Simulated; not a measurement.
The numbers below are computed, except where a source is named.
All-electron atom: In4+ in [Kr] 4d9.

Code: a radial shooting solver on a logarithmic mesh with Libxc functionals. Model: scalar-relativistic Kohn-Sham, PBE, spin-polarised, spherical densities, point nucleus; open shells are filled with parallel spins first (spin-orbit coupling, left out, can overturn this in heavy ions).

Energy parts (hartree):
part                        energy
total                  -5877.62693
kinetic                 6126.58227
electron-nucleus      -14131.66373
Hartree                 2285.52244
exchange-correlation    -158.06791

Orbitals (lengths in bohr, moments of r in powers of bohr; <r^-3> diverges for s and p1/2; r(max) is where P^2 peaks; r(90%) holds 90 % of the orbital's charge):
1s up: occ. 1; eigenvalue (hartree) -1021.779; r(max) 0.01922; <r> 0.02971; r(90%) 0.0534
1s down: occ. 1; eigenvalue (hartree) -1021.779; r(max) 0.01922; <r> 0.02971; r(90%) 0.0534
2s up: occ. 1; eigenvalue (hartree) -154.5394; r(max) 0.1086; <r> 0.1285; r(90%) 0.199
2s down: occ. 1; eigenvalue (hartree) -154.5303; r(max) 0.1086; <r> 0.1285; r(90%) 0.199
2p up: occ. 3; eigenvalue (hartree) -138.8908; <r^-3> 4374; r(max) 0.08692; <r> 0.1122; r(90%) 0.183
2p down: occ. 3; eigenvalue (hartree) -138.8838; <r^-3> 4374; r(max) 0.08692; <r> 0.1122; r(90%) 0.183
3s up: occ. 1; eigenvalue (hartree) -30.78947; r(max) 0.3155; <r> 0.3486; r(90%) 0.513
3s down: occ. 1; eigenvalue (hartree) -30.78506; r(max) 0.3155; <r> 0.3485; r(90%) 0.513
3p up: occ. 3; eigenvalue (hartree) -25.66575; <r^-3> 801.0; r(max) 0.3088; <r> 0.3471; r(90%) 0.522
3p down: occ. 3; eigenvalue (hartree) -25.66068; <r^-3> 800.9; r(max) 0.3088; <r> 0.3471; r(90%) 0.522
3d up: occ. 5; eigenvalue (hartree) -17.71486; <r^-3> 110.0; r(max) 0.2582; <r> 0.3243; r(90%) 0.512
3d down: occ. 5; eigenvalue (hartree) -17.70682; <r^-3> 110.0; r(max) 0.2582; <r> 0.3242; r(90%) 0.511
4s up: occ. 1; eigenvalue (hartree) -6.18390; r(max) 0.7688; <r> 0.8437; r(90%) 1.22
4s down: occ. 1; eigenvalue (hartree) -6.15141; r(max) 0.7684; <r> 0.8435; r(90%) 1.22
4p up: occ. 3; eigenvalue (hartree) -4.64640; <r^-3> 142.5; r(max) 0.8139; <r> 0.9122; r(90%) 1.34
4p down: occ. 3; eigenvalue (hartree) -4.61344; <r^-3> 142.7; r(max) 0.8136; <r> 0.9122; r(90%) 1.34
4d up: occ. 5; eigenvalue (hartree) -2.40810; <r^-3> 13.60; r(max) 0.9183; <r> 1.108; r(90%) 1.70
4d down: occ. 4; eigenvalue (hartree) -2.37650; <r^-3> 13.57; r(max) 0.9182; <r> 1.110; r(90%) 1.71
5s up: occ. 0; eigenvalue (hartree) -1.67086; r(max) 1.894; <r> 2.077; r(90%) 2.96
5s down: occ. 0; eigenvalue (hartree) -1.65669; r(max) 1.901; <r> 2.086; r(90%) 2.97
5p up: occ. 0; eigenvalue (hartree) -1.31457; <r^-3> 20.55; r(max) 2.163; <r> 2.373; r(90%) 3.39
5p down: occ. 0; eigenvalue (hartree) -1.30363; <r^-3> 20.24; r(max) 2.172; <r> 2.384; r(90%) 3.41

The highest occupied level is 4d down at -64.668 eV. Spin moment in Bohr magnetons: 1. The density falls to 0.001 e/bohr^3 at r = 2.81 bohr.

Timing: the calculation behind this took 0.29 s of wall time on one thread (processor not recorded).
